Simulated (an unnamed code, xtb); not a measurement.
Relative energy of two isomers of C4H9Cu

Structure a: `CCC[CH2][Cu]`, a singlet. Structure b: `CC(C)[CH2][Cu]`, a singlet. Both are isolated molecules in the gas phase, relaxed with PBE0-D3(BJ)/def2-SVP; the shapes shown needn't be the lowest conformers.

a (Å):

```yaml
atoms:
  - { symbol: C, position_ang: [-0.3752, -0.1908, -0.5281] }
  - { symbol: C, position_ang: [0.4084, -1.0477, 0.4526] }
  - { symbol: C, position_ang: [-0.2529, -1.1979, 1.8201] }
  - { symbol: C, position_ang: [-1.6594, -1.7721, 1.8056] }
  - { symbol: Cu, position_ang: [-1.8077, -3.3657, 0.7608] }
  - { symbol: H, position_ang: [0.1646, -0.0669, -1.4796] }
  - { symbol: H, position_ang: [-1.3526, -0.6440, -0.7580] }
  - { symbol: H, position_ang: [-0.5642, 0.8148, -0.1173] }
  - { symbol: H, position_ang: [0.5481, -2.0583, 0.0213] }
  - { symbol: H, position_ang: [1.4207, -0.6276, 0.5842] }
  - { symbol: H, position_ang: [-0.2704, -0.1991, 2.3045] }
  - { symbol: H, position_ang: [0.3971, -1.8222, 2.4560] }
  - { symbol: H, position_ang: [-2.3917, -1.0711, 1.3696] }
  - { symbol: H, position_ang: [-2.0070, -2.0205, 2.8219] }
```

b (Å):

```yaml
atoms:
  - { symbol: C, position_ang: [-2.3128, 1.0704, -0.2689] }
  - { symbol: C, position_ang: [-1.6499, -0.2135, 0.2183] }
  - { symbol: C, position_ang: [-1.1354, -0.0456, 1.6500] }
  - { symbol: C, position_ang: [-0.5226, -0.6677, -0.7019] }
  - { symbol: Cu, position_ang: [-2.9911, 0.9858, -2.0501] }
  - { symbol: H, position_ang: [-1.5917, 1.9091, -0.2598] }
  - { symbol: H, position_ang: [-3.1595, 1.3572, 0.3784] }
  - { symbol: H, position_ang: [-2.4126, -1.0136, 0.2343] }
  - { symbol: H, position_ang: [-1.9452, 0.2526, 2.3336] }
  - { symbol: H, position_ang: [-0.6941, -0.9798, 2.0349] }
  - { symbol: H, position_ang: [-0.3586, 0.7362, 1.6942] }
  - { symbol: H, position_ang: [-0.0334, -1.5826, -0.3307] }
  - { symbol: H, position_ang: [-0.8997, -0.8678, -1.7183] }
  - { symbol: H, position_ang: [0.2506, 0.1146, -0.7863] }
```

Problem. Estimate which is lower in electronic energy at CCSD(T)/def2-SVP + ΔMP2/def2-TZVPP, and by roughly how much.

Solution. Too close to call at this level: CCSD(T)/def2-SVP + ΔMP2/def2-TZVPP gives E(b) − E(a) = −7.19 kJ/mol.

How the difference moves with the method:

```json
{"level": "GFN2-xTB", "geometry": "GFN2-xTB", "E(b) − E(a) (kJ/mol)": "−7.76", "departure from the last row (kJ/mol)": "−0.57", "job, with rough time for the two": "optimisation"}
{"level": "HF/STO-3G", "geometry": "GFN2-xTB", "E(b) − E(a) (kJ/mol)": "−6.18", "departure from the last row (kJ/mol)": "+1.01", "job, with rough time for the two": "single point, 7 s"}
{"level": "r2SCAN-D4/def2-SVP", "geometry": "GFN2-xTB", "E(b) − E(a) (kJ/mol)": "−6.51", "departure from the last row (kJ/mol)": "+0.68", "job, with rough time for the two": "single point, 6.1 s"}
{"level": "PBE0-D3(BJ)/def2-SVP", "geometry": "PBE0-D3(BJ)/def2-SVP", "E(b) − E(a) (kJ/mol)": "−2.48", "departure from the last row (kJ/mol)": "+4.71", "job, with rough time for the two": "optimisation, 64 s"}
{"level": "HF/def2-SVP", "geometry": "PBE0-D3(BJ)/def2-SVP", "E(b) − E(a) (kJ/mol)": "−4.48", "departure from the last row (kJ/mol)": "+2.71", "job, with rough time for the two": "part of the CCSD(T) run"}
{"level": "MP2/def2-SVP", "geometry": "PBE0-D3(BJ)/def2-SVP", "E(b) − E(a) (kJ/mol)": "−6.75", "departure from the last row (kJ/mol)": "+0.44", "job, with rough time for the two": "part of the CCSD(T) run"}
{"level": "CCSD(T)/def2-SVP", "geometry": "PBE0-D3(BJ)/def2-SVP", "E(b) − E(a) (kJ/mol)": "−5.67", "departure from the last row (kJ/mol)": "+1.53", "job, with rough time for the two": "single point"}
{"level": "CCSD(T)/def2-SVP + ΔMP2/def2-TZVPP", "geometry": "PBE0-D3(BJ)/def2-SVP", "E(b) − E(a) (kJ/mol)": "−7.19", "departure from the last row (kJ/mol)": "", "job, with rough time for the two": "single point, 1.8 min"}
```

As drawn, both hold the same kinds of bond in the same numbers. Structure a has 1 methyl group, b 2.

The largest departure from CCSD(T)/def2-SVP + ΔMP2/def2-TZVPP is that of PBE0-D3(BJ)/def2-SVP, 4.71 kJ/mol. The last row adds to CCSD(T) the change of the MP2 difference between the two basis sets, here −1.53 kJ/mol.

With harmonic frequencies from PBE0-D3(BJ)/def2-SVP (ideal gas, rigid rotor, one conformer each, 298.15 K, 1 atm): the zero-point term adds −1.82 kJ/mol; ΔH is −8.62 and ΔG −8.47 kJ/mol.

The T1 diagnostic of structures a and b is large, so the coupled-cluster value is less sure. The correlated steps freeze 9 core orbitals; the last core shell of Cu is correlated, in a basis made for valence electrons. Run with the unnamed code, xtb 6.7.1; the last row on 2 threads of Intel(R) Xeon(R) Platinum 8259CL CPU @ 2.50GHz (Skylake/Cascade Lake) on a shared host.
